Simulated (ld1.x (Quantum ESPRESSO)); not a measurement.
# Scattering properties, PAW potential for polonium (Po)

Po, PAW, made with ld1.x (Quantum ESPRESSO) 7.5 (LDA (PZ), fully relativistic). Core [Xe] 4f14, reference 5d10 6s2 6p3 (charge +1). Waves: 6s (bound): rcut 1.90, rcutus 2.15 bohr; 6s channel at 3.35 Ry: rcut 1.90, rcutus 2.15 bohr; 6p (bound): rcut 2.00, rcutus 2.20 bohr; 6p channel at -0.6 Ry: rcut 2.00, rcutus 2.20 bohr; 5d (bound): rcut 1.20, rcutus 1.30 bohr; 5d channel at -2.4 Ry: rcut 1.20, rcutus 1.30 bohr; 5f channel at 0.2 Ry: rcut 1.50, rcutus 1.75 bohr; 5f channel at 2.6 Ry: rcut 1.50, rcutus 1.75 bohr. Local part: all-electron potential smoothed inside 1.25 bohr (lloc = -2). Core correction: a·sin(br)/r model core, default radius (core density twice the valence density). Augmentation charge: PSQ, inside the norm-conserving radii.

Open shells are filled in proportion to 2j + 1 (rel_dist='average').

The phase is arctan(r·u′/u) with u = r·R(r), unwrapped; energies in Ry, scanned from -5 to 5 Ry. A pole is an energy at which the radial function vanishes at the test radius. The pseudo phase is shifted by a multiple of π to meet the all-electron one at the reference energy, and phase errors are pseudo minus all-electron; the curves can meet again beyond the range given. Levels narrower than the energy grid can be missing from the lists of poles.

```csv
channel,radius (bohr),reference energy (Ry),"poles, all-electron","poles, pseudo",unbroken range about the reference energy with phases within 0.05 rad,phase error 1 Ry above the reference energy (rad)
s,2.40,-1.85,-0.33,-0.33,the whole range,-0.000
p1/2,2.40,-1.13,1.09,"1.08, 2.16",below 2.0,-0.000
p3/2,2.40,-0.92,2.02,2.03,the whole range,+0.000
d3/2,2.40,-3.22,"-3.08, 4.86","-3.08, 4.82",the whole range,-0.000
d5/2,2.40,-2.96,-2.80,-2.80,the whole range,-0.000
f5/2,2.40,0.20,2.22,2.22,below 4.6,-0.000
f7/2,2.40,0.20,2.26,2.26,below 4.6,-0.000
```

The ghost test of this file was not conclusive.

Phases in the f5/2 channel:

```tsv
E (Ry)	all-electron	pseudo
-5.00	1.388	1.388
-4.48	1.378	1.378
-3.96	1.367	1.367
-3.44	1.353	1.353
-2.92	1.335	1.335
-2.40	1.313	1.313
-1.88	1.283	1.283
-1.36	1.240	1.240
-0.84	1.171	1.171
-0.32	1.041	1.041
0.20	0.708	0.708
0.72	-0.363	-0.363
1.24	-1.201	-1.201
1.76	-1.460	-1.460
2.28	-1.583	-1.583
2.80	-1.668	-1.668
3.32	-1.750	-1.750
3.84	-1.852	-1.855
4.36	-2.026	-2.043
4.88	-2.447	-2.603
```

The calculation behind this needed 3 s of wall time on one thread (processor not recorded).
